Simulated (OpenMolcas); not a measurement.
**Tm IV: CASPT2 settings compared**

```
Program             : OpenMolcas
Basis               : ANO-RCC-VTZP [8s7p5d3f2g1h]
Scalar Hamiltonian  : X2C, point nucleus
Active space        : 12 electrons in 7 orbitals (4f)
State averaging     : 2S+1 = 3 even, 21 roots (18 in the spin-orbit step); 2S+1 = 1 even, 9 roots kept (CI in the orbitals of an earlier block)
Spin-orbit coupling : state interaction with AMFI integrals over the reference wave functions, term energies averaged over their components
```

Methods on the same reference wave functions:
A. CASSCF
B. SS-CASPT2, IPEA 0.15 Eh, sigma1 regulariser 0.25 Eh (closed shells correlated: none)
C. SS-CASPT2, IPEA 0.4 Eh, imaginary shift 0.4 Eh (closed shells correlated: none)
D. SS-CASPT2, IPEA 0.75 Eh, no level shift (closed shells correlated: 5s 5p)

Energies in cm-1 above 4f12 3H6, the measured ground level; measured values from the list in Tchang-Brillet, Wyart, Meftah and Ait Mammar, Atoms 6, 52 (2018).

```tsv
Level	A	B	C	D	Measured
4f12 3H6	0.0	0.0	0.0	0.0	0.0
4f12 3F4 [53 %]	6552	5820	5870	5640	
4f12 3H5	8042	8040	8040	8040	8217
4f12 3H4 [59 %]	13039	12640	12660	12560	12547
4f12 3F3	16060	14800	14900	14530	14410
4f12 3F2	20081	18820	18920	18560	15090
4f12 1G4 [58 %]	21680	21520	21500	21460	21174
```

Deviations, from unrounded energies. A percentage is the sum of absolute deviations over the sum of measured energies, with the sign that they share, or ± where signs differ.

| Against measurement | Levels | A | B | C | D |
| --- | --- | --- | --- | --- | --- |
| mean absolute deviation (cm-1) | 5 | 1600 | 950 | 990 | 810 |
| fine structure of the ground term (%) | 2 | ±3.2 | ±1.3 | ±1.4 | ±0.9 |
| other terms of the ground configuration (%) | 3 | +14.1 | +8.8 | +9.2 | +7.6 |

D lies closest to measurement on these levels and A furthest from it. The largest miss of D in the table is 4f12 3F2, by +3500 cm-1. The ranking rests on the paired levels alone, and a cruder setting can come out closer through cancelling errors.

Among B to D the level of the table that moves most is 4f12 3F3, by 370 cm-1 (lowest in D, highest in C).

The mean deviations of B to D differ by less than CASPT2's widest spread within a term (460 cm-1), so their order carries little weight.

From A to B the spin-free energies of the other terms of 4f12 shown, above 3H, scale by factors of 0.84 to 1.00.

The lowest spin-free term lies below A's lowest term by 0.530 hartree in B, 0.527 hartree in C, 1.032 hartree in D.

A closer look at one computed level and its measured partner. Energies are in cm-1, with the miss, computed minus measured, in parentheses; the term weight is the lowest over the columns.

```tsv
Level	Measured	A	B	C	D	Term weight %	Paired by	Pair
4f12 3F2	15090	20081 (+4991)	18820 (+3730)	18920 (+3830)	18560 (+3470)	100	name (listed term from a fit)	firm
```

"Name" means that the configuration has one term of that name, and list and calculation one level of it with that J. This measured value was read from a digital text, not a scan. The spin-orbit step lacks a higher 1D term of 4f12, which would mix with 4f12 3F2 and lower it. The pairing is firm, so the calculation misses by this amount.

Term energies are means over components that CASPT2 splits; among the terms shown or strongly mixed into the levels shown the widest spread is 460 cm-1 (4f12 1G, B). Some high roots are left out of the spin-orbit mixing, which shifts the levels that they would mix with. Terms from blocks run as CI alone lack orbitals of their own. Some firmly paired levels miss their measured energy by over 15 % even with CASPT2 (concerns B, C, D). Measured partners are found by configuration, term and J, whatever the size of the miss. A level has none where the measured list used here lacks it or the names do not pair, as when under 55 % of the level is one term. A level without a partner can miss by more than the paired ones, and the real levels can be mixed otherwise than the computed ones. Only configurations of the active space appear.

The term weight is that of the spin-free term in the level, not the purity of its configuration. A share in square brackets marks a mixed level and gives the weight of the term that names it, the lowest over the columns.

Run times: 4 timed runs behind this took 11 to 18 s of wall time each, on one thread of AMD EPYC 9R14 (Zen 4). Launch command: `OMP_NUM_THREADS=1 MOLCAS_MEM=2252 MOLCAS_PROJECT=a pymolcas a.inp > a.log`. The hosts were shared with other jobs.
